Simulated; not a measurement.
A made-up structure of CH₄BFSi, singlet:

```csv
atom,x (Å),y (Å),z (Å)
B1,-0.7822,1.3697,-0.5164
Si2,0.8541,-1.0172,0.8921
C3,-0.0652,-0.4504,-0.4308
F4,-0.3140,-1.2826,-1.4642
H5,-1.4270,1.7868,-1.4270
H6,-0.5378,2.0715,0.4174
H7,1.4153,-2.3120,1.0498
H8,1.0910,-0.1064,1.9555
```

It is relaxed with PBE-D4/def2-SVP and then PBE0-D4/def2-TZVP. Atoms count as bonded within 1.22 times the sum of their covalent radii (H–H: 0.88 Å). The end point is not checked to be a true minimum.

(1) Does its bonding change? (Judge from chemistry; the calculation decides.)

Results:

(1) The calculation gives: Yes. Formed: B1–C3; broken: none.

Where it ends: The first stage lowers the energy by 1.59 eV in 9 steps. It ends as CH₄BFSi ([BH2][C]([F])[SiH2]):
B1  (-0.654, 1.106, -0.457)
Si2  (0.772, -0.845, 0.856)
C3  (-0.160, -0.312, -0.512)
F4  (-0.425, -1.123, -1.561)
H5  (-1.304, 1.586, -1.338)
H6  (-0.368, 1.748, 0.513)
H7  (1.356, -2.197, 1.017)
H8  (1.018, 0.097, 1.959)
(Å)

Labels in which every atom is bracketed show which atoms are joined, not bond orders.

For scale, one of the runs: PBE0-D4/def2-TZVP relaxation, 154 basis functions, launched by `dft run in.yaml --threads 2 --pin off --events-out ev --progress --plain --max-ram 4352MiB`. The run took about 22 s on 2 CPU threads of an Arm Neoverse V2 (shared host).
